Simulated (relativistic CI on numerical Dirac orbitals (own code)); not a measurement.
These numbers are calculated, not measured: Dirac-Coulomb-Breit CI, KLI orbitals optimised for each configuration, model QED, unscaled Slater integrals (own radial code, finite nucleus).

The strongest absorption lines from the ground level of an ion, among the configurations computed and to levels below about 31700 eV (vacuum wavelength in Å, gf): 0.3935 (0.031), 0.3976 (0.025), 0.4323 (0.07), 0.4423 (0.062), 0.5495 (0.22), 0.5899 (0.27), 2.2670 (0.43), 40.580 (0.0092).

Which ion is it?
A. Cm93+
B. Cm95+
C. Rf101+
D. Cn109+

A. Cm93+ has 3 electrons and the ground level 2s 2S_1/2; the strongest line goes to 2p 2P°_3/2. The pattern of lines fixes the number of electrons, and along that sequence the line energies rise steadily with the charge (about as its square where n changes within one kind of shell, about linearly where n is kept but much faster in heavy ions where fine structure, which grows about as Z⁴, sets the gap, and irregularly where shells cross), which fixes Z. Configurations outside the model, such as inner-shell arrays, can give stronger lines. At this charge energies of transitions that change n are usually good to better than 1 %, and those within a shell (Δn = 0) to a few per cent.

Timing: the calculation behind this took 0.66 s on one thread (processor not recorded).
